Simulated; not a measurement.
The numbers below are computed, except where a source is named.
Species: Ta. Configuration: [Xe] 4f14 5d3 6s2.

Code: a radial shooting solver on a logarithmic mesh with Libxc functionals. Model: scalar-relativistic Kohn-Sham, LDA (Slater exchange, Perdew-Wang correlation), spin-polarised, spherical densities, finite nucleus; open shells are filled with parallel spins first (spin-orbit coupling, left out, can overturn this in heavy ions); Fermi nuclear charge, rms radius 5.3507 fm.

Energy parts (hartree):
| part | energy |
|---|---|
| total | -15593.1192 |
| kinetic | 17122.2868 |
| electron-nucleus | -38514.0162 |
| Hartree | 6104.5238 |
| exchange-correlation | -305.9136 |

Orbitals (lengths in bohr, moments of r in powers of bohr; r(max) is where P^2 peaks):
orbital,occ.,eigenvalue (hartree),<r^4>,r(max)
1s up,1,-2472.829,6.221e-07,0.01169
1s down,1,-2472.829,6.221e-07,0.01169
2s up,1,-424.9245,0.00009407,0.06691
2s down,1,-424.9209,0.00009407,0.06691
2p up,3,-372.6306,0.00007333,0.05478
2p down,3,-372.6277,0.00007333,0.05477
3s up,1,-97.31784,0.003476,0.1888
3s down,1,-97.31661,0.003476,0.1888
3p up,3,-81.75710,0.003722,0.1866
3p down,3,-81.75576,0.003722,0.1866
3d up,5,-63.53553,0.002879,0.1519
3d down,5,-63.53322,0.002879,0.1519
4s up,1,-19.80995,0.08234,0.4290
4s down,1,-19.80691,0.08232,0.4290
4p up,3,-14.70077,0.1098,0.4496
4p down,3,-14.69768,0.1097,0.4497
4d up,5,-8.15211,0.1639,0.4614
4d down,5,-8.14816,0.1635,0.4614
4f up,7,-0.91253,0.7069,0.4405
4f down,7,-0.90304,0.6736,0.4403
5s up,1,-2.69771,2.772,0.9887
5s down,1,-2.66235,2.720,0.9862
5p up,3,-1.46870,5.737,1.126
5p down,3,-1.42185,5.613,1.121
5d up,3,-0.15928,76.69,1.593
5d down,0,-0.10454,114.5,1.585
6s up,1,-0.22091,222.9,2.720
6s down,1,-0.18258,284.9,2.809

The highest occupied level is 5d up at -4.334 eV. The density falls to 0.001 e/bohr^3 at r = 4.87 bohr. The electron density at the nucleus is 1.389e+06 e/bohr^3 (large components only). The spin density at the nucleus is 0.75 e/bohr^3 (1s -0.07, 2s -0.49, 3s 0.06, 4s 0.30, 5s -9.15, 6s 10.09). Spin moment in Bohr magnetons: 3. For comparison, the ionisation energy in NIST's Atomic Spectra Database is 7.550 eV (measured). In exact Kohn-Sham theory the highest level is minus the ionisation energy, but local and semilocal functionals leave it too shallow, through self-interaction and a potential that decays too fast; potentials with the right tail come closer. Summed over all electrons, <r^2> = 70.53 bohr^2, which gives a Langevin (diamagnetic) susceptibility term of -55.9 x 10^-6 cm^3/mol.

Run on one thread of a shared host, so times are rough (Arm Neoverse N1): 0.38 s of CPU time, 0.38 s wall, 15 iterations on 2440 mesh points.
